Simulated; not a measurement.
PBE against PBE0 for C2H11NSi2 (SMILES CC[SiH2][SiH2]N), multiplicity 1. Each level is taken at its own relaxed geometries (where no basis is named, def2-TZVP; DFT functionals carry a dispersion term only where D3 is named).

The structure compared is the lowest at PBE0 among those that both levels reach and that pass the checks made (modes over 15 cm⁻¹, clear bonding, no singlet with degenerate open orbitals and, where defined, T1 under 0.022 for singlets or 0.03 for open shells and <S²> within 0.1 of the pure value). Its geometry at PBE0:

```xyz
16

C      1.8189    -0.0646    -0.9494
C      1.6476    -0.2080     0.5605
Si     0.0941     0.6202     1.2352
Si    -1.8949    -0.3392     0.4418
N     -2.0084    -0.1182    -1.2714
H      0.9702    -0.4905    -1.4905
H      1.8970     0.9864    -1.2409
H      2.7244    -0.5686    -1.2979
H      1.6150    -1.2659     0.8423
H      2.5087     0.2188     1.0860
H      0.1057     2.0698     0.8685
H      0.0737     0.5444     2.7258
H     -3.0404     0.2172     1.2320
H     -1.9036    -1.8096     0.6875
H     -2.7368    -0.5976    -1.7783
H     -1.8712     0.8055    -1.6510
```
Charge 0, spin multiplicity 1.

| quantity | PBE | PBE0 | PBE − PBE0 |
|---|---|---|---|
| CC[SiH2][SiH2]N (C1) above CC[SiH2][SiH2]N (C1) [another conformation, H–N–Si–Si torsions 60/80° against 50/171°] (kcal/mol) | 0.7 | 0.8 | -0.2 |
| CC[SiH2][SiH2]N (C1) above CC[SiH2][SiH2]N (C1) [another conformation, C–Si–Si–N torsions 179° against 64°] (kcal/mol) | 0.5 | 0.7 | -0.2 |
| CC[SiH2][SiH2]N (C1) above CC[SiH2][SiH2]N (C1) [another conformation, H–N–Si–Si torsions 55/87° against 50/171°] (kcal/mol) | 0.8 | 0.9 | -0.2 |
| mean C–C bond (Å) | 1.535 | 1.526 | +0.009 |
| mean C–H bond (Å) | 1.101 | 1.094 | +0.007 |
| mean C–Si bond (Å) | 1.898 | 1.885 | +0.013 |
| mean N–H bond (Å) | 1.018 | 1.008 | +0.010 |
| mean N–Si bond (Å) | 1.748 | 1.731 | +0.017 |
| mean Si–H bond (Å) | 1.504 | 1.494 | +0.010 |
| mean Si–Si bond (Å) | 2.355 | 2.347 | +0.008 |
| highest mode (cm⁻¹) | 3552 | 3680 | -128 |
| harmonic zero-point energy (kcal/mol) | 76.55 | 78.92 | -2.37 |

Energy differences are electronic, without zero-point terms. The ab initio and DFT runs are restricted. Only some starts were tried; other isomers or loose complexes may lie lower. Modes are matched by rank, not by symmetry. 

PBE0 is itself an approximate functional, so these are differences between two approximations. Differences are taken before rounding.
Bonds are judged by distance (1.2 times the sum of covalent radii, 1.32 for bridging hydrogen, 1.5 where pieces are held stiffly; atoms across a flat four-ring of two O, N, S or halogen bridges, and doubly bridged s-block atoms, are not joined).
